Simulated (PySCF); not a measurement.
ORD: `CC[C@H]1CO[Si@H](P)O1`, C4H11O2PSi

Molfile (atoms numbered from 1):
```
C4H11O2PSi
     RDKit          3D

 19 19  0  0  0  0  0  0  0  0999 V2000
   -2.3365   -0.4620   -1.1647 C   0  0  0  0  0  0  0  0  0  0  0  0
   -1.6923    0.0075    0.1333 C   0  0  0  0  0  0  0  0  0  0  0  0
   -0.4359    0.8359   -0.1295 C   0  0  1  0  0  0  0  0  0  0  0  0
    0.2539    1.2486    1.1881 C   0  0  0  0  0  0  0  0  0  0  0  0
    1.3042    0.3608    1.4359 O   0  0  0  0  0  0  0  0  0  0  0  0
    1.5934   -0.5959    0.1378 Si  0  0  2  0  0  4  0  0  0  0  0  0
    3.6270   -0.2978   -0.7062 P   0  0  0  0  0  0  0  0  0  0  0  0
    0.5003    0.0911   -0.8616 O   0  0  0  0  0  0  0  0  0  0  0  0
   -1.6127   -1.0154   -1.7571 H   0  0  0  0  0  0  0  0  0  0  0  0
   -3.1879   -1.1052   -0.9568 H   0  0  0  0  0  0  0  0  0  0  0  0
   -2.6784    0.3906   -1.7474 H   0  0  0  0  0  0  0  0  0  0  0  0
   -2.3980    0.6148    0.7035 H   0  0  0  0  0  0  0  0  0  0  0  0
   -1.4067   -0.8545    0.7394 H   0  0  0  0  0  0  0  0  0  0  0  0
   -0.6894    1.7165   -0.7299 H   0  0  0  0  0  0  0  0  0  0  0  0
   -0.4447    1.2075    2.0272 H   0  0  0  0  0  0  0  0  0  0  0  0
    0.6643    2.2603    1.1138 H   0  0  0  0  0  0  0  0  0  0  0  0
    1.1911   -1.9575    0.5071 H   0  0  0  0  0  0  0  0  0  0  0  0
    4.2329   -1.1096    0.2332 H   0  0  0  0  0  0  0  0  0  0  0  0
    3.5057   -1.3265   -1.6205 H   0  0  0  0  0  0  0  0  0  0  0  0
  1  2  1  0
  2  3  1  0
  3  4  1  0
  4  5  1  0
  5  6  1  0
  6  7  1  0
  6  8  1  0
  8  3  1  0
  1  9  1  0
  1 10  1  0
  1 11  1  0
  2 12  1  0
  2 13  1  0
  3 14  1  6
  4 15  1  0
  4 16  1  0
  6 17  1  1
  7 18  1  0
  7 19  1  0
M  END
```

Method: PySCF, TDDFT B3LYP/def2-SVPD circular dichroism and optical rotation, one conformer, gas phase. Geometry: GFN2-xTB.

The molecule is flexible and this is one conformer; a measurement averages over conformers. States above about 7.2 eV (minus the energy of the highest occupied orbital) lie near or above the ionisation threshold and depend on the basis.

Stereocentres: C3 S, Si6 S.

Task: What is the specific rotation at 633, 589.3, 546, 436, 405, 365, 355 nm?

Result: [α] in deg dm⁻¹ (g/mL)⁻¹:
| λ (nm) | origin-invariant length gauge | modified velocity gauge | length gauge (centre of mass) | isotropic polarisability (au) |
| --- | --- | --- | --- | --- |
| 633 | -65.2 | -64.1 | -64.9 | 106.2 |
| 589.3 | -76.4 | -75.1 | -76.0 | 106.6 |
| 546 | -90.7 | -89.2 | -90.2 | 107.2 |
| 436 | -153.9 | -151.7 | -153.3 | 109.5 |
| 405 | -185.2 | -182.7 | -184.4 | 110.6 |
| 365 | -243.6 | -240.6 | -242.7 | 112.5 |
| 355 | -263.0 | -259.9 | -262.1 | 113.1 |

Task: And for the mirror image at 589.3 nm?

Result: +76.4 deg dm⁻¹ (g/mL)⁻¹ (origin-invariant length gauge): the same size and the opposite sign.

Task: What is the molar rotation [Φ] = [α]·M/100 of the geometry above at 589.3 nm?

Result: With M = 150.19 g/mol, -114.7 deg cm² dmol⁻¹ (origin-invariant length gauge).

The first excitation lies at 6.12 eV (203 nm) with R = -3.0 × 10⁻⁴⁰ esu² cm² (velocity form).

Time and hardware: the PySCF run behind this (19 atoms in its input) needed 2.6 min of wall time on one thread of Arm Neoverse V1, with a peak memory of 1.1 GiB. The host was shared with other jobs.
